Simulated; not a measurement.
`FC[SiH2][ZnH]` + HCl → `Cl[SiH2][ZnH]` + `CF` at 400 K and 1 bar (ligand exchange at the Si–C bond).

Calculated with an electronic-structure code (gas phase, PBE0-D4/def2-TZVP geometries, no zero-point term in ΔE). CBS: MP2 limit from def2 TZ/QZ plus the TZ coupled-cluster correction, frozen cores. This one scheme is used for every species. Scalar relativity is left out up to krypton. Each species was taken in one conformer, which may not be the lowest.

| species | CCSD(T)/CBS energy (Eh) | H − E (kJ/mol) | S (J/(mol·K)) |
| --- | --- | --- | --- |
| `FC[SiH2][ZnH]` | -2208.27836 | 170.1 | 381.0 |
| HCl | -460.38127 | 29.6 | 195.4 |
| `Cl[SiH2][ZnH]` | -2529.06736 | 90.2 | 345.4 |
| `CF` | -139.63461 | 117.5 | 234.3 |

H − E and S are ideal-gas, rigid-rotor, harmonic terms from PBE0-D4/def2-TZVP, for one conformer and one mirror image of each species. 1 Eh = 2625.50 kJ/mol, R = 8.31446 J/(mol·K).

Problem. By hand: ΔE, ΔH, ΔS and ΔG.

Solution. ΔE = (-2529.06736) + (-139.63461) − (-2208.27836) − (-460.38127) = -0.04234 Eh = -111.2 kJ/mol. Δ(H − E) = 90.2 + 117.5 − 170.1 − 29.6 = 8.0, so ΔH = -103.2 kJ/mol. ΔS = 345.4 + 234.3 − 381.0 − 195.4 = 3.3 J/(mol·K). ΔG = -103.2 − 400 × (3.3)/1000 = -104.5 kJ/mol.

Problem. By hand: the equilibrium constant, and the temperature at which ΔG would vanish if ΔH and ΔS stayed fixed.

Solution. log₁₀ K = −ΔG/(RT ln 10) = 13.6. ΔH and −TΔS have one sign here, so there is no such temperature.

The number of gas molecules stays the same, so ΔS is small and ΔH decides. A doubt of 5 kJ/mol in ΔE shifts log₁₀ K by 0.7 here. Other conformers and mirror images would add mixing entropy, several J/(mol·K) or more a flexible species. Modes under 60 cm⁻¹, often nearly free rotors, make the harmonic entropy too high. These are equilibria of isolated gas molecules and say nothing of rates. Largest T1 diagnostic: 0.014 (customary marks: 0.02 for closed shells, 0.045 for open ones).

ΔS is within the doubt of such terms, so its sign, and with it that verdict, could turn.

Wall-clock times of runs on species here (2 to 9 atoms): PBE0-D4/def2-TZVP relaxation (4 runs), 0.65 to 22 s each; PBE0-D4/def2-TZVP vibrational analysis (4 runs), 1.5 to 88 s each. They ran on 2 to 4 threads of AMD EPYC 7B13 or Arm Neoverse V2 (where recorded). Some hosts were shared, so the times are rough. The program was a development build.
